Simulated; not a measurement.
The numbers below are computed, except where a source is named.
All-electron atom: the copernicium ion Cn12+ in [Rn] 5f13 6d1 (not the ground configuration).

Code: a radial shooting solver on a logarithmic mesh with Libxc functionals. Model: scalar-relativistic Kohn-Sham, PBEsol, spin-polarised, spherical densities, finite nucleus; open shells are filled with parallel spins first (spin-orbit coupling, left out, can overturn this in heavy ions); Fermi nuclear charge, rms radius 6.07 fm (estimated from 0.836 A^(1/3) + 0.57 fm).

Energy parts (eV):
total: -1275083.31
kinetic: 1687303.87
electron-nucleus: -3377969.99
Hartree: 433662.48
exchange-correlation: -18079.67

Orbitals (lengths in bohr, moments of r in powers of bohr; <r^-3> diverges for s and p1/2; r(90%) holds 90 % of the orbital's charge):
orbital,occ.,eigenvalue (eV),<r^2>,<r^-3>,r(90%),<r>
1s down,1,-192294.6,0.0001407,-,0.0187,0.009812
1s up,1,-192294.6,0.0001407,-,0.0187,0.009812
2s up,1,-39305.29,0.002045,-,0.0653,0.04120
2s down,1,-39305.20,0.002045,-,0.0653,0.04120
2p up,3,-29592.51,0.002131,116100,0.0685,0.04156
2p down,3,-29592.43,0.002131,116100,0.0685,0.04156
3s up,1,-10678.71,0.01332,-,0.159,0.1076
3s down,1,-10678.40,0.01332,-,0.159,0.1076
3p up,3,-8087.538,0.01601,30550,0.176,0.1173
3p down,3,-8087.196,0.01601,30550,0.176,0.1173
3d up,5,-6512.065,0.01369,2681,0.167,0.1083
3d down,5,-6511.756,0.01369,2681,0.167,0.1083
4s up,1,-3189.811,0.05948,-,0.328,0.2295
4s down,1,-3189.556,0.05949,-,0.328,0.2295
4p up,3,-2351.117,0.07541,8873,0.371,0.2577
4p down,3,-2350.898,0.07541,8872,0.371,0.2577
4d up,5,-1751.775,0.08135,734.5,0.391,0.2662
4d down,5,-1751.525,0.08134,734.5,0.391,0.2662
4f up,7,-1195.354,0.07350,172.4,0.384,0.2526
4f down,7,-1195.016,0.07349,172.4,0.384,0.2526
5s up,1,-972.6783,0.2288,-,0.636,0.4523
5s down,1,-971.8245,0.2287,-,0.635,0.4522
5p up,3,-692.4998,0.3067,2553,0.739,0.5230
5p down,3,-691.5121,0.3066,2554,0.739,0.5229
5d up,5,-473.3278,0.3909,187.8,0.845,0.5879
5d down,5,-472.2932,0.3907,187.9,0.845,0.5878
6s up,1,-329.4333,0.8967,-,1.25,0.8991
6s down,1,-328.2604,0.8951,-,1.25,0.8983
5f up,7,-271.6536,0.5443,33.18,1.03,0.6874
5f down,6,-270.5568,0.5434,33.22,1.02,0.6869
6p up,3,-247.2480,1.282,613.0,1.50,1.075
6p down,3,-245.8710,1.280,615.4,1.50,1.074
6d up,1,-179.5702,1.854,39.80,1.82,1.292
6d down,0,-178.0926,1.857,39.84,1.82,1.292

The highest occupied level is 6d up at -179.57 eV. The density falls to 0.001 e/bohr^3 at r = 2.39 bohr. Spin moment in Bohr magnetons: 2.

The run behind this needed 0.5 s of wall time on one thread (processor not recorded).
